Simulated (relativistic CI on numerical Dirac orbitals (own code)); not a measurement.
Computed by Dirac-Coulomb-Breit CI, separate exchange-only KLI orbitals for each configuration, model QED (radiative potential, 1s self-energy scaled to tabulated hydrogen-like ionisation energies up to Z = 110 and extrapolated), unscaled Slater integrals (own radial code, finite nucleus).

The strongest absorption lines from the ground level of an ion, among the configurations computed and to levels below about 890 eV (vacuum wavelength in Å, gf): 21.100 (3.3), 21.219 (0.81), 23.377 (3.9), 23.400 (2.8), 23.406 (6.2), 26.786 (1.4), 48.921 (5.9), 49.737 (2.8).

Q: Which ion is it?
A. Lv L
B. Lv LII
C. Lv XLVIII
D. Hs XLII

A: A. Lv L has 67 electrons and the ground level 4f14.5s2.5p5 2P°_3/2; the strongest line goes to 4f14.5s2.5p4.5d 2D_5/2. The pattern of lines fixes the number of electrons, and along that sequence the line energies rise steadily with the charge (about as its square where n changes within one kind of shell, about linearly where n is kept but much faster in heavy ions where fine structure, which grows about as Z⁴, sets the gap, and irregularly where shells cross), which fixes Z. Configurations outside the model, such as inner-shell arrays, can give stronger lines. At this charge energies of transitions that change n are usually good to better than 1 %, and those within a shell (Δn = 0) to a few per cent.

LS names give the leading component of a level, which can be under half, so a name can repeat, a term be missing and a line seem to break the LS rules.

Cost: the run behind this needed 0.77 s on one thread of Intel Xeon 6975P-C (Granite Rapids). The host was shared with other jobs, which can slow a run.
